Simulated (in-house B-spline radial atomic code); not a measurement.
# Ionising Md IV (Md3+) with different functionals

Computed with an all-electron radial atomic-structure program (B-spline basis): scalar-relativistic (spin-free X2C) Hamiltonian, Fermi nucleus of rms radius 5.89206 fm, spin-polarised at highest spin, spherical fractional occupations for the functionals, the average over the highest-spin determinants for Hartree-Fock. The ionisation energy is the difference of two self-consistent energies, [Rn] 5f12 → [Rn] 5f11, without Breit or QED terms; ε is the level of the shell that loses the electron (its least bound occupied spin orbital). There is no spin-orbit coupling in this Hamiltonian.

Hybrids are left out here: with spherical fractional occupations of an open shell their exact exchange keeps a self-interaction that integer-occupation calculations don't have.

```tsv
method	rung	ΔSCF (eV)	-ε(5f) (eV)
Hartree-Fock	Hartree-Fock	?	?
LDA VWN5	LDA	43.42	35.24
LDA PW92	LDA	43.41	35.23
LDA exchange-only	LDA	41.51	33.40
PBE	GGA	?	?
PBEsol	GGA	43.14	34.96
BLYP	GGA	42.87	34.71
RPBE	GGA	43.02	34.85
PW91	GGA	43.17	35.00
BP86	GGA	43.19	35.02
AM05	GGA	43.17	34.98
OLYP	GGA	43.42	35.20
TPSS	meta-GGA	42.92	34.75
SCAN	meta-GGA	43.13	34.98
r2SCAN	meta-GGA	42.86	34.73
revTPSS	meta-GGA	42.93	34.76
```

What does Hartree-Fock give?

ΔSCF 39.51 eV, and -ε(5f) = 42.86 eV.

What does PBE give?

ΔSCF 43.09 eV, and -ε(5f) = 34.92 eV.

How do they compare with the NIST value?

NIST lists 40.0 eV ± 0.4 (semi-empirical, ground level to ground level). Errors run from -0.49 to +3.42 eV. The correlated functionals all miss on the same side by more than they spread, so the cause is common to them (spin-orbit coupling, Breit-QED terms, multiplet and fine-structure energies, or a listed next ion that isn't the cheapest removal here) and closeness doesn't rank the functionals. Hartree-Fock also lacks correlation.

Run times: 16 timed runs behind this took 0.47 to 0.94 s of wall time each (median 0.54 s), on one thread (processor not recorded).
